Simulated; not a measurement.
Computed with an electronic-structure code on PBE0-D4/def2-TZVP structures; ΔE is electronic, products minus reactants. CCSD(T)/CBS is the MP2 limit (def2-TZVPP, def2-QZVPP) plus CCSD(T) − MP2 in def2-TZVPP, frozen cores. This one scheme is used for every species. DFT in def2-TZVPP. B3LYP here is the variant with VWN-RPA as its local correlation; programs differ in this. One conformer a species, not always the lowest.

Reaction (substitution at a C–N bond): `BCN[SiH2]C` + `OCO` → `BCOCO` + `C[SiH2]N`

`BCN[SiH2]C`:

```xyz
15

B    -0.429   -1.532   -2.280
C     0.142   -0.624   -1.169
N    -0.474   -0.669    0.135
Si    0.150    0.116    1.531
C     0.187    1.971    1.324
H    -1.288   -2.340   -2.058
H     0.028   -1.448   -3.383
H     1.216   -0.914   -1.147
H     0.180    0.405   -1.563
H    -1.120   -1.431    0.256
H    -0.737   -0.284    2.657
H     1.546   -0.323    1.847
H    -0.816    2.367    1.150
H     0.596    2.447    2.219
H     0.820    2.260    0.480
```

`OCO`:

```xyz
7

O     0.968    0.623    0.402
C     0.125   -0.228   -0.317
O    -1.188   -0.221    0.157
H     0.635    1.520    0.304
H     0.584   -1.219   -0.240
H     0.053    0.061   -1.371
H    -1.177   -0.535    1.066
```

`BCOCO`:

```xyz
12

B     0.723    1.388    1.524
C     0.409    0.130    0.686
O     0.139    0.377   -0.679
C    -0.253   -0.759   -1.381
O    -1.504   -1.246   -0.991
H     1.032    1.228    2.669
H     0.642    2.491    1.073
H    -0.454   -0.361    1.175
H     1.227   -0.606    0.795
H    -0.242   -0.469   -2.437
H     0.447   -1.587   -1.213
H    -2.165   -0.586   -1.221
```

`C[SiH2]N`:

```xyz
10

C     0.530    1.241    0.371
Si    0.357   -0.592    0.033
N    -1.166   -1.118   -0.571
H     1.531    1.468    0.750
H    -0.196    1.574    1.117
H     0.373    1.826   -0.539
H     0.597   -1.328    1.305
H     1.380   -0.982   -0.976
H    -1.971   -1.162    0.032
H    -1.435   -0.928   -1.522
```

Task: Is it downhill or uphill in electronic energy at CCSD(T)/CBS, and by how much? (Estimate.)

Result: The calculation gave: Uphill: ΔE = +3.9 kJ/mol.

Task: What do these levels give: PBE-D4, B2PLYP, PBE, r2SCAN, B3LYP, HF/def2-TZVPP, SCS-MP2/def2-TZVPP, CCSD/def2-TZVPP, HF/def2-QZVPP, SCS-MP2/def2-QZVPP, HF/CBS(def2), CCSD/CBS(def2)? (Estimate.)

Result: the program gave: PBE-D4 5.2, B2PLYP 0.5, PBE 3.0, r2SCAN 0.1, B3LYP -0.7, HF/def2-TZVPP -2.5, SCS-MP2/def2-TZVPP 2.8, CCSD/def2-TZVPP 2.5, HF/def2-QZVPP -2.2, SCS-MP2/def2-QZVPP 3.7, HF/CBS(def2) -2.1, CCSD/CBS(def2) 3.9 kJ/mol.

Largest T1 diagnostic among the species: 0.011.

The D4 term adds +3.4 kJ/mol with B3LYP and +2.0 kJ/mol with PBE0; it sums over pairs of atoms, weighted by their polarisabilities, and B3LYP, whose exchange is more repulsive, gets the larger term. In def2-TZVPP, CCSD(T) changes the Hartree–Fock value by +5.0 kJ/mol (the triples alone add −0.0 kJ/mol) and MP2 changes it by +7.5 kJ/mol.

Wall times of runs on species here (7 to 15 atoms): PBE0-D4/def2-TZVPP single point (4 runs), 1 to 3.9 s each on 2 to 4 threads; PBE-D4/def2-TZVPP single point (4 runs), 1.1 to 3.8 s each on 2 to 4 threads; CCSD(T)/def2-QZVPP single point, 3.1 s on one NVIDIA H100 GPU, with 2 threads; PBE0-D4/def2-TZVP relaxation (4 runs), 6 s to 2.6 min each on 2 to 4 threads; CCSD(T)/def2-TZVPP single point (4 runs), 12 s to 18 min each on 2 to 4 threads; PBE0-D4/def2-TZVP vibrational analysis, 96 s on 2 threads. They ran on various AMD EPYC and Arm Neoverse processors (where recorded). Some hosts and some GPUs were shared, so the times are rough. The program was a development build.
